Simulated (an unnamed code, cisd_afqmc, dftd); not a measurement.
Species: B2O2, charge 0, singlet. B2O2 (SMILES O=BB=O).
B3LYP-D3(BJ)/def2-TZVP minimum from the unnamed code:
```xyz
4

O      0.0000     0.0000    -2.0159
B      0.0000     0.0000    -0.8179
B      0.0000     0.0000     0.8179
O      0.0000     0.0000     2.0159
```
Charge 0, spin multiplicity 1.

Quantity: enthalpy of formation at 298 K (by atomisation, with harmonic B3LYP-D3(BJ) thermal terms and the atoms' measured values of the G2/97 table; no spin-orbit terms), in kJ/mol. UHF or UKS for unpaired electrons; spin-orbit terms are left out. Cores are frozen in correlated methods. Rows without X2C or -DK are non-relativistic. The Monte Carlo rows (phaseless AFQMC, CISD trial, step 0.005/hartree) carry one-sigma bars that omit the constraint's bias. Outlying blocks are dropped, and bars are widened where a walk drifts. Over all cases where full CI ran beside it in this data, AFQMC minus full CI had a median of +0.1 mEh and passed +0.4 mEh in a tenth of the cases. CBS(X,Y): correlation extrapolated as X^-3, Hartree-Fock from the larger set (Q,5: extrapolated as (X+1)exp(-9√X)). A bracket is a step between two methods taken in the basis named. The functionals are non-relativistic, so their misses hold any scalar relativity. '+ core + X2C': CCSD(T) terms for core correlation (cc-pwCVTZ) and scalar relativity (cc-pVTZ-DK). Where a partner has so few electrons that a lower coupled-cluster level is exact, that level stands in.

Measured: -108.7 kcal/mol, -454.8 kJ/mol (CRC Handbook, as tabulated in the package chemicals); atomic spin-orbit terms, which the calculations lack, would raise the computed values.

```
level                                                                            program  enthalpy of formation at 298 K (kJ/mol)  error against that value
------------------------------------------------------------------------  --------------  ---------------------------------------  ------------------------
HF/cc-pV5Z                                                                       unnamed                                    177.8                     632.6
r2SCAN-D3(BJ)/def2-TZVPD                                                 unnamed + dftd3                                   -472.5                     -17.7
r2SCAN-D4/def2-TZVPD                                                     unnamed + dftd4                                   -472.4                     -17.6
CAM-B3LYP-D3(BJ)/def2-TZVPD                                              unnamed + dftd3                                   -458.4                      -3.6
MP2/cc-pVTZ                                                                      unnamed                                   -521.6                     -66.8
CCSD/cc-pVQZ                                                                     unnamed                                   -350.0                     104.8
CCSD(T)/cc-pVDZ                                                                  unnamed                                   -288.2                     166.6
CCSDT(Q)/cc-pVTZ                                                                 unnamed                                   -379.7                      75.1
AFQMC/CISD/cc-pVDZ                                                            cisd_afqmc                             -292.8 ± 1.3                     162.0
AFQMC/CISD/cc-pVTZ                                                            cisd_afqmc                             -379.5 ± 1.2                      75.3
AFQMC/CISD/cc-pVQZ                                                            cisd_afqmc                             -415.0 ± 1.1                      39.8
CCSD(T)/CBS(cc-pVQZ,cc-pV5Z) + [CCSDT(Q) - CCSD(T)]/cc-pVDZ + core + X2C         unnamed                                   -453.5                       1.3
CCSD(T)/CBS(cc-pVQZ,cc-pV5Z) + [CCSDT(Q) - CCSD(T)]/cc-pVTZ + core + X2C         unnamed                                   -450.2                       4.6
```
